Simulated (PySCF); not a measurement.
Trends in electronic spectra. Method: TDDFT PBE0/def2-SVPD, vertical, gas phase, core orbitals frozen in the response (PySCF 2.14.0, density-fitted response routines). Geometries: GFN2-xTB; one conformer of each isolated species. Triplets are in the Tamm–Dancoff approximation.

Question: Rank by computed lowest singlet excitation energy, lowest first.
A. `c1(ncsn1)CF`
B. `C#CC[C@@H](C)[SiH3]`
C. `S=[PH2]c1ccsc1`
D. `CO[Si@@H]1CC=C(F)C1`
E. `CC(=O)NC(C)C`
F. `CC(=O)c1cnn(C)n1`

Answer: F (3.99 eV), C (4.59 eV), A (5.12 eV), E (5.83 eV), D (6.31 eV), B (6.65 eV).

| SMILES | S1 (eV) | LUMO (eV) | first f ≥ 0.01 (nm) | gap (eV) | HOMO (eV) | S1 mainly |
| --- | --- | --- | --- | --- | --- | --- |
| CC(=O)c1cnn(C)n1 | 3.99 | -1.53 | 217 | 6.02 | -7.54 | H→L (96%) |
| S=[PH2]c1ccsc1 | 4.59 | -1.19 | 270 | 5.55 | -6.75 | H→L (95%) |
| FCc1ncsn1 | 5.12 | -1.73 | 210 | 6.65 | -8.38 | H-1→L (99%) |
| CC(=O)NC(C)C | 5.83 | 0.41 | 187 | 7.66 | -7.25 | H→L+1 (87%) |
| CO[Si@@H]1CC=C(F)C1 | 6.31 | 0.38 | 182 | 7.33 | -6.95 | H→L (77%) |
| C#CC[C@@H](C)[SiH3] | 6.65 | 0.33 | 180 | 8.08 | -7.75 | H-1→L (20%) |

H and L stand for HOMO and LUMO.

Mean S1 by what the SMILES shows (count): a double or triple bond but no aromatic ring 6.27 eV (3); an aromatic ring 4.57 eV (3).

- `CC(=O)c1cnn(C)n1`: Löwdin shares by element: HOMO oxygen 63%, carbon 30% or more; LUMO carbon 34% or more, oxygen 23%, nitrogen 18% or more (atoms not listed hold the other 25%).
- `S=[PH2]c1ccsc1`: Löwdin shares by element: HOMO sulfur 74% or more, phosphorus 16%; LUMO carbon 56% or more, sulfur 23% or more (atoms not listed hold the other 21%).
- `FCc1ncsn1`: Löwdin shares by element: HOMO sulfur 36%, carbon 36% or more, nitrogen 16% or more; LUMO nitrogen 32%, sulfur 25%, carbon 24% or more (atoms not listed hold the other 19%).
- `CC(=O)NC(C)C`: S1 has the pattern of n→π* at C=O.
- `CO[Si@@H]1CC=C(F)C1`: Löwdin shares by element: HOMO carbon 70% or more, fluorine 11% (atoms not listed hold the other 18%); LUMO silicon 24%, carbon 20% or more, oxygen 9%, hydrogen 9% or more (atoms not listed hold the other 39%).
- `C#CC[C@@H](C)[SiH3]`: Löwdin shares by element: HOMO carbon 86% or more; LUMO silicon 28%, hydrogen 14% or more, carbon 8% or more (atoms not listed hold the other 50%).

Cost: 6 timed runs behind this (TDDFT PBE0/def2-SVPD; inputs of 10 to 18 atoms) took 13 s to 2.3 min of wall time each (median 76 s), on one thread of Arm Neoverse N1 or Intel Xeon 6975P-C (where recorded). Some hosts were shared with other jobs, which can slow a run.
